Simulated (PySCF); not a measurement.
Input for PySCF:
```python
from pyscf import gto, scf, dft, solvent

mol = gto.Mole()
mol.atom = '''
    F     0.01888970    1.09187156   -0.24723650
    O    -0.02243225   -0.00276003    0.56897714
    F     0.00105008   -1.08941820   -0.25852096
'''
mol.basis = '6-31g*'
mol.verbose = 4
mol.build()

mf = dft.RKS(mol)
mf.xc = 'pbe0'
mf = mf.PCM()
mf.with_solvent.method = 'COSMO'
mf.with_solvent.eps = 46.826
mf.kernel()
```

What dipole moment does PySCF with PBE0/6-31G*, COSMO(dimethylsulfoxide) give?

0.15 D

Estimate the HOMO energy that PBE0/6-31G*, COSMO(dimethylsulfoxide) returns for this input.

-9.03 eV

Work out the nuclear repulsion energy from the coordinates in the input. It depends only on the nuclear charges and positions, not on the functional, basis or solvent.

75.4314 Eh
